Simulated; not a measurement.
Reactions of `CN[SiH](N)F`.

Computed with an electronic-structure code on PBE0-D4/def2-TZVP structures; ΔE is electronic, products minus reactants. CBS: MP2 limit from def2 TZ/QZ plus the TZ coupled-cluster correction, frozen cores. This one scheme is used for every species, atoms too. No spin–orbit coupling; open shells (•) take unrestricted orbitals. Spin–orbit coupling would lower the free atoms: a little for C, F, Si. For Br outer-core shells are correlated without core-valence functions, so the limit isn't a true one: a few kJ/mol of doubt a bond, and 10 to 20 or more in all where bonds break to atoms. Scalar relativity is left out up to krypton. One conformer a species, not always the lowest.

```json
{"reaction": "`CN[SiH](N)F` + `BCl` → `N[SiH](F)BCl` + CH₃NH₂", "MP2/CBS(def2) (kcal/mol)": "25.5", "CCSD(T)/CBS(def2) (kcal/mol)": "23.9"}
{"reaction": "`CN[SiH](N)F` + H₂S → `CN[SiH](N)S` + H–F", "MP2/CBS(def2) (kcal/mol)": "20.3", "CCSD(T)/CBS(def2) (kcal/mol)": "21.8"}
{"reaction": "`CN[SiH](N)F` + `C[SiH3]` → `N[SiH](F)C[SiH3]` + CH₃NH₂", "MP2/CBS(def2) (kcal/mol)": "15.0", "CCSD(T)/CBS(def2) (kcal/mol)": "14.8"}
{"reaction": "`CN[SiH](N)F` → C• + F• + 7 H• + 2 N• + Si•", "MP2/CBS(def2) (kcal/mol)": "1085.8", "CCSD(T)/CBS(def2) (kcal/mol)": "1070.6"}
{"reaction": "`CN[SiH](N)F` + H₂ → `CN[SiH2]F` + NH₃", "MP2/CBS(def2) (kcal/mol)": "13.8", "CCSD(T)/CBS(def2) (kcal/mol)": "12.5"}
{"reaction": "`CN[SiH](N)F` + HBr → `CN[SiH](F)Br` + NH₃", "MP2/CBS(def2) (kcal/mol)": "-8.9", "CCSD(T)/CBS(def2) (kcal/mol)": "-7.7"}
{"reaction": "`CN[SiH](N)F` + `N[SiH](N)F` → `N[Si@H](F)N[Si@H](N)F` + CH₃NH₂", "MP2/CBS(def2) (kcal/mol)": "-1.1", "CCSD(T)/CBS(def2) (kcal/mol)": "-1.4"}
{"reaction": "`CN[SiH](N)F` + HBr → `N[SiH](F)Br` + CH₃NH₂", "MP2/CBS(def2) (kcal/mol)": "-7.1", "CCSD(T)/CBS(def2) (kcal/mol)": "-6.2"}
{"reaction": "`CN[SiH](N)F` + NH₃ → `CN[SiH](N)N` + H–F", "MP2/CBS(def2) (kcal/mol)": "22.6", "CCSD(T)/CBS(def2) (kcal/mol)": "23.3"}
{"reaction": "`CN[SiH](N)F` + CH₄ → `CN[SiH](C)F` + NH₃", "MP2/CBS(def2) (kcal/mol)": "17.3", "CCSD(T)/CBS(def2) (kcal/mol)": "16.9"}
```

Largest T1 diagnostic: 0.013, for `N[SiH](F)BCl`.

Wall-clock times of runs on species here (2 to 14 atoms): PBE0-D4/def2-TZVP vibrational analysis (14 runs), 0.15 s to 3.5 min each on 2 to 4 threads; PBE0-D4/def2-TZVP relaxation (20 runs), 0.15 s to 2.3 min each on 2 to 4 threads, plus one NVIDIA H100 GPU for one of the runs. They ran on various AMD EPYC, Arm Neoverse and Intel Xeon processors (where recorded). Some hosts and some GPUs were shared with other jobs. The program was a development build.
